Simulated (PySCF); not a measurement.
Ligand exchange on a metal centre used in film growth or etching (Hf NH2-N(CH3)2). Isolated molecules, 0 K electronic values unless said otherwise. One relaxed conformer stands for each flexible species; it need not be the lowest.

The charge on the central atom (Mulliken) from two functionals at the same geometries (PBE-D3(BJ)/def2-SVP), both in PySCF: PBE-D3(BJ)/def2-TZVP and TPSSh-D3(BJ)/def2-TZVP. 

| species | PBE-D3(BJ)/def2-TZVP (e) | TPSSh-D3(BJ)/def2-TZVP (e) |
|---|---|---|
| 0 of 4 NH2 replaced by N(CH3)2 ([Hf(NH2)4]) | 1.21 | 1.42 |
| 2 of 4 NH2 replaced by N(CH3)2 | 1.01 | 1.23 |
| 3 of 4 NH2 replaced by N(CH3)2 | 0.88 | 1.12 |
| 4 of 4 NH2 replaced by N(CH3)2 | 0.71 | 0.95 |

Over these rows, drawn at random from the members with no instability flagged (it was tested for open shells, ions and some series alone), PBE minus TPSSh-D3(BJ): mean -0.23 e, from -0.24 e to -0.22 e.
